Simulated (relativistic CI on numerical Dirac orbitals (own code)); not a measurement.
**One change at a time: Lv¹¹⁵⁺**

Base calculation: Dirac-Coulomb-Breit CI, separate exchange-only KLI orbitals for each configuration, model QED.

Configuration list: 1s, 2s, 2p, 3s, 3p, 3d, 4s, 4p, 4d, 4f, 5s, 5p, 5d, 5f, 5g, 6s, 6p, 6d. Levels of other configurations are missing.

The lowest level and the first level of each name with at least 55 % of one term (blank where a level has no safe partner in the second run):

```
    Level  Base (eV)  Shift (eV)
 1s ²S1/2          0           0
2p ²P°1/2     172130      -34864
 2s ²S1/2     172716      -35445
2p ²P°3/2     187618      -50353
3p ²P°1/2     209323      -46630
 3s ²S1/2     209491      -46796
 3d ²D3/2     213922      -51229
3p ²P°3/2     213931      -51238
 3d ²D5/2     214848      -52155
4p ²P°1/2     221570      -49978
 4s ²S1/2     221637      -50044
 4d ²D3/2     223459      -51867
4p ²P°3/2     223463      -51870
4f ²F°5/2     223855      -52262
```

Task: One thing was changed in a second run, which moved the levels as shown. Which?
A. Breit term removed
B. QED terms removed
C. configuration mixing switched off
D. non-relativistic limit

Result: D. Non-relativistic limit. Without relativity the fine structure collapses and s electrons lose their extra binding.

Of two timed runs behind this, the shorter needed 0.25 s of wall time and the longer 2.3 s, on one thread (processor not recorded).
